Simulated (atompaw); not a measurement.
# u(r) = r·R(r): atom against pseudo-atom (Pu)

Columns: radius, all-electron u(r) and pseudo u(r) of the 6d shell (level -22.72 eV) of plutonium in the configuration [Xe] 4f14 5d10 5f5 6s2 6p6 6d0 7s0 7p0; PBEsol, scalar-relativistic, PAW (atompaw) scheme, atompaw 4.2.0.5.

| r (bohr) | all-electron | pseudo |
| --- | --- | --- |
| 0.115 | -0.1116 | 0.0005 |
| 0.231 | 0.2040 | 0.0041 |
| 0.346 | 0.1186 | 0.0136 |
| 0.462 | -0.1383 | 0.0315 |
| 0.577 | -0.3080 | 0.0590 |
| 0.692 | -0.3388 | 0.0969 |
| 0.808 | -0.2624 | 0.1457 |
| 0.923 | -0.1280 | 0.2032 |
| 1.038 | 0.0274 | 0.2681 |
| 1.154 | 0.1819 | 0.3384 |
| 1.269 | 0.3202 | 0.4098 |
| 1.385 | 0.4388 | 0.4805 |
| 1.500 | 0.5340 | 0.5460 |
| 1.615 | 0.6077 | 0.6040 |
| 1.731 | 0.6620 | 0.6528 |
| 1.846 | 0.6982 | 0.6898 |
| 1.962 | 0.7196 | 0.7148 |
| 2.077 | 0.7279 | 0.7274 |
| 2.192 | 0.7257 | 0.7284 |
| 2.308 | 0.7148 | 0.7192 |
| 2.423 | 0.6971 | 0.7017 |
| 2.538 | 0.6743 | 0.6779 |
| 2.654 | 0.6474 | 0.6495 |
| 2.769 | 0.6180 | 0.6189 |
| 2.885 | 0.5867 | 0.5868 |
| 3.000 | 0.5546 | 0.5546 |

(1) How many radial nodes do the two functions have?

(2) Where does each function peak?

(3) Is the pseudo-wave norm-conserving?

Answers

(1) The all-electron 6d function has n − l − 1 = 3; the pseudo-wave has 0, since the states of the same l below it are removed with the core.

(2) Outermost all-electron maximum near 2.08 bohr, pseudo maximum near 2.19 bohr (to the table’s step).

(3) No, it belongs to a PAW set: the norm inside the radius is not constrained, and the difference is carried by the augmentation charge.

Timing: the atompaw run behind this took 22 s of wall time on one thread (processor not recorded).
